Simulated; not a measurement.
Values are calculated unless marked as measured or tabulated.
All-electron atom: Ir LXIV in [Ne] 3s2 3p2 (the NIST ground configuration). Code: a radial shooting solver on a logarithmic mesh with Libxc functionals. Model: scalar-relativistic Kohn-Sham, PBEsol, spin-polarised, spherical densities, finite nucleus; open shells are filled with parallel spins first (spin-orbit coupling, left out, can overturn this in heavy ions); Fermi nuclear charge, rms radius 5.4032 fm.

Normalised radial functions P(r) = r R(r), r in bohr:

r,2p up,2p down,3s up
0.002131,0.0738,0.0738,0.6404
0.002935,0.1251,0.1251,0.7737
0.004042,0.2108,0.2108,0.9052
0.00561,0.3564,0.3563,1.0112
0.007726,0.5852,0.5851,1.0423
0.01064,0.9375,0.9374,0.9388
0.01465,1.4483,1.4481,0.6288
0.02034,2.1420,2.1417,0.0486
0.02801,2.9116,2.9112,-0.7189
0.03858,3.5710,3.5707,-1.4337
0.05355,3.7988,3.7992,-1.6160
0.07375,3.3121,3.3131,-0.7820
0.1016,2.2105,2.2107,0.9422
0.1399,1.0242,1.0228,2.4816
0.1942,0.2763,0.2753,2.5595
0.2674,0.0381,0.0379,1.3725
0.3682,0.0020,0.0020,0.3554
0.5111,0.0000,0.0000,0.0336

2p up: eigenvalue -16652.3 eV, 0 radial nodes, <r> = 0.0653 bohr, 90 % of the charge inside 0.106 bohr. 2p down: eigenvalue -16643.4 eV, 0 radial nodes, <r> = 0.0653 bohr, 90 % of the charge inside 0.106 bohr. 3s up: eigenvalue -7427.1 eV, 2 radial nodes at r = 0.0208, 0.0863 bohr, <r> = 0.176 bohr, 90 % of the charge inside 0.255 bohr.

The calculation behind this needed 0.11 s of wall time on one thread (processor not recorded).
